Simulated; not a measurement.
`B[Se]C=O` + H₂ → `B[SeH]` + `C=O` at 500 K and 1 bar (hydrogenolysis of the Se–C bond).

Calculated with an electronic-structure code (gas phase, PBE0-D4/def2-TZVP geometries, no zero-point term in ΔE). CCSD(T)/CBS adds triple-zeta CCSD(T) − MP2 to the extrapolated MP2 energy (def2 sets, frozen cores). This one scheme is used for every species. For Se outer-core shells are correlated without core-valence functions, which leaves a few kJ/mol of doubt a bond. Scalar relativity is left out up to krypton. One conformer a species, not always the lowest.

| species | CCSD(T)/CBS energy (Eh) | H − E (kJ/mol) | S (J/(mol·K)) |
| --- | --- | --- | --- |
| `B[Se]C=O` | -2540.51661 | 139.8 | 355.9 |
| H₂ | -1.17544 | 41.0 | 145.5 |
| `B[SeH]` | -2427.30556 | 99.1 | 288.4 |
| `C=O` | -114.39408 | 87.9 | 238.5 |

H − E and S are ideal-gas, rigid-rotor, harmonic terms from PBE0-D4/def2-TZVP, for one conformer and one mirror image of each species. For small species the MP2-based limit differs from directly extrapolated CCSD(T) by up to some mEh (0.8 for H₂); such offsets cancel only in part. 1 Eh = 2625.50 kJ/mol, R = 8.31446 J/(mol·K).

Question: By hand: ΔE, ΔH, ΔS and ΔG.

Answer: ΔE = (-2427.30556) + (-114.39408) − (-2540.51661) − (-1.17544) = -0.00759 Eh = -19.9 kJ/mol. Δ(H − E) = 99.1 + 87.9 − 139.8 − 41.0 = 6.2, so ΔH = -13.7 kJ/mol. ΔS = 288.4 + 238.5 − 355.9 − 145.5 = 25.5 J/(mol·K). ΔG = -13.7 − 500 × (25.5)/1000 = -26.4 kJ/mol.

Question: By hand: the equilibrium constant, and the temperature at which ΔG would vanish if ΔH and ΔS stayed fixed.

Answer: log₁₀ K = −ΔG/(RT ln 10) = 2.8. ΔH and −TΔS have one sign here, so there is no such temperature.

TΔS isn't small against ΔH here. A doubt of 5 kJ/mol in ΔE shifts log₁₀ K by 0.5 here. Other conformers and mirror images would add mixing entropy, several J/(mol·K) or more a flexible species. These are equilibria of isolated gas molecules and say nothing of rates. Largest T1 diagnostic: 0.016 (customary marks: 0.02 for closed shells, 0.045 for open ones).

Wall-clock times of runs on species here (2 to 7 atoms): PBE0-D4/def2-TZVP relaxation (4 runs), 0.15 to 52 s each; PBE0-D4/def2-TZVP vibrational analysis (4 runs), 0.15 s to 2.1 min each. They ran on 2 threads of Arm Neoverse V1 (where recorded). Some hosts were shared with other jobs. The program was a development build.
